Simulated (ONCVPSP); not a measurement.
Building the ONCV potential for francium (Fr) (LDA (Perdew-Wang 92), scalar-relativistic).

| Property | Result |
| --- | --- |
| Element | Fr (Z = 87) |
| Generator | ONCVPSP 4.0.1 |
| Type | optimised norm-conserving Vanderbilt (ONCV) |
| Functional | LDA (Perdew-Wang 92) |
| Relativity | scalar-relativistic |
| Frozen core | [Xe] 4f14 5d10 |
| Valence charge | 9 |
| Reference configuration | 6s2 6p6 7s1 |
| Partial waves | 6s+7s: rc 2.85 bohr, ncon 4, nbas 8, qcut 4 1/bohr, 2 projectors; 6p: rc 3.00 bohr, ncon 3, nbas 7, qcut 4.7 1/bohr, 2 projectors, debl 2.2 Ha; d scattering state at 0.3 Ha: rc 2.75 bohr, ncon 5, nbas 9, qcut 3.4 1/bohr, local |
| Local potential | the d channel |
| Core correction | Teter function fitted to the true core (icmod 2), fcfact 0.3 |

All-electron outer shells of the reference configuration (LDA (PZ), scalar-relativistic, ld1.x):

```json
{"shell": "6s", "level (eV)": "-28.70", "outermost node (bohr)": "0.88", "outermost maximum (bohr)": "1.58"}
{"shell": "6p", "level (eV)": "-12.34", "outermost node (bohr)": "1.01", "outermost maximum (bohr)": "1.93"}
{"shell": "7s", "level (eV)": "-2.34", "outermost node (bohr)": "2.12", "outermost maximum (bohr)": "4.52"}
```

(1) Estimate the cutoffs (Ha) at which the residual kinetic energy of the hardest occupied pseudo-wave falls to 1 and 0.1 mHa per electron.

(2) What does a ghost test show?

(3) Tests: 6s2 6p6 7s0; 6s2 6p6 7s0.5; 6s2 6p6 7s0 7p1; 6s1 6p6 7s1. Which has the largest error in its energy relative to the reference configuration, and how large is it?

Answers

(1) 5.4 Ha and 7.5 Ha.

(2) No bound ghost flagged; no localised positive-energy state flagged.

(3) 6s1 6p6 7s1, with -173 meV (all-electron minus pseudo) on +33.59 eV.

The ONCVPSP run behind this took 5.9 s on one thread (processor not recorded).
